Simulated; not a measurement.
def2 core potentials replace the inner electrons of In, Sb.

Z-matrix (Å, degrees):
```
In
Sb 1 2.7979
H 2 1.7289 1 102.12
Sb 1 2.7988 2 109.70 3 -174.67
H 4 1.7291 1 102.14 2 174.58
Sb 1 2.8499 2 109.12 3 66.01
H 6 1.7218 1 107.59 2 -69.10
H 6 1.7218 7 95.76 1 110.44
In 2 2.8620 3 107.29 1 -116.60
H 9 1.7478 2 111.93 3 -57.67
Sb 9 2.8029 10 120.58 2 129.41
In 11 2.8035 9 115.19 10 174.52
H 12 1.7477 11 120.52 9 -174.74
In 11 2.8718 9 110.02 10 49.49
H 14 1.7433 11 108.92 9 171.83
H 14 1.7433 15 128.37 11 -135.16
Sb 1 2.9276 2 108.81 3 -56.10
H 17 1.7209 1 115.37 2 175.59
H 17 1.7210 18 95.96 1 122.04
In 17 2.8575 18 108.42 19 111.42
Sb 20 2.7987 17 108.59 18 69.08
H 21 1.7284 20 102.06 17 -66.63
Sb 20 2.7999 21 109.63 22 175.40
H 23 1.7286 20 102.03 21 -175.43
In 21 2.8597 22 106.71 20 115.39
H 25 1.7467 21 113.05 22 57.33
Sb 25 2.8055 26 120.51 21 -129.06
In 27 2.8058 25 115.33 26 -172.11
H 28 1.7468 27 120.48 25 172.24
In 27 2.8626 25 110.47 26 -45.93
H 30 1.7394 27 110.68 25 40.22
H 30 1.7394 31 129.77 27 -143.70
Sb 20 2.9183 21 109.87 22 54.87
H 33 1.7201 20 114.25 21 -174.33
H 33 1.7201 34 96.06 20 -120.23
In 33 2.8622 34 108.79 35 -112.02
Sb 36 2.8105 33 106.03 34 -70.80
H 37 1.7273 36 102.14 33 69.23
Sb 36 2.8117 37 108.41 38 -177.65
H 39 1.7275 36 102.11 37 177.71
In 37 2.8506 38 105.34 36 -112.96
H 41 1.7418 37 117.16 38 -55.18
Sb 41 2.8264 42 120.40 37 125.64
H 43 1.7272 41 101.00 42 54.38
In 43 2.8266 44 101.01 41 -118.10
H 45 1.7418 43 120.38 44 -54.35
Sb 36 2.8936 37 112.58 38 -52.44
H 47 1.7183 36 109.50 37 170.29
H 47 1.7183 48 95.92 36 113.05
In 47 2.8977 48 109.80 49 113.35
H 50 1.7340 47 116.99 48 -51.92
Sb 50 2.8627 51 123.07 47 -117.43
H 52 1.7202 50 102.53 51 -53.15
H 52 1.7205 53 94.99 50 -106.32
Sb 50 2.8632 51 123.09 47 117.25
H 55 1.7202 50 102.55 51 53.13
H 55 1.7205 56 94.99 50 106.34
In 6 2.9381 7 116.17 8 123.04
Sb 58 2.7980 6 107.61 7 -176.22
H 59 1.7296 58 101.81 6 55.57
Sb 58 2.7982 59 110.41 60 172.66
H 61 1.7297 58 101.86 59 -172.41
Sb 58 2.8332 59 110.67 60 -64.28
H 63 1.7251 58 103.74 59 167.80
H 63 1.7251 64 94.69 58 105.32
In 59 2.8592 60 107.12 58 117.20
H 66 1.7488 59 112.28 60 59.06
Sb 66 2.8038 67 120.11 4 112.92
In 68 2.8044 66 115.35 67 -175.14
H 69 1.7487 68 120.07 66 175.21
In 68 2.8801 66 110.79 67 -48.63
H 71 1.7437 68 108.08 66 -173.21
H 71 1.7437 72 128.28 11 -113.56
In 68 2.9527 66 104.93 67 70.17
H 74 1.7445 68 102.13 66 174.32
H 74 1.7445 75 128.00 68 -116.33
Sb 74 2.8855 75 107.27 76 -129.18
In 77 2.8086 74 113.41 75 -44.37
H 78 1.7498 77 119.61 74 49.81
In 77 2.8091 78 113.65 79 -179.38
H 80 1.7497 77 119.49 78 179.50
Sb 80 2.8523 81 111.43 59 -117.74
H 82 1.7268 80 105.45 81 56.86
In 82 2.8191 83 102.92 80 -123.83
H 84 1.7457 82 121.39 83 -49.32
Sb 84 2.8189 85 121.42 63 -111.95
H 86 1.7267 84 102.97 85 49.25
In 77 2.9245 78 104.09 79 -66.99
H 88 1.7457 77 105.03 78 52.73
H 88 1.7458 89 126.74 77 -122.27
Sb 88 2.8948 89 107.87 90 -130.04
H 91 1.7278 88 100.62 89 69.77
In 91 2.8693 92 98.65 88 -122.02
H 93 1.7446 91 111.94 92 70.85
H 93 1.7468 94 126.26 82 -118.79
In 91 2.8693 92 98.62 93 -115.95
H 96 1.7447 91 111.95 92 -70.84
H 96 1.7468 97 126.25 86 118.81
```
Charge 0, spin multiplicity 1.

Question: Give the HOMO, dipole moment and HOMO–LUMO gap at the level PBE-D3(BJ)/def2-SVP.

Answer: 
- HOMO = -4.60 eV
- dipole moment = 54.63 D
- HOMO–LUMO gap = 0.56 eV
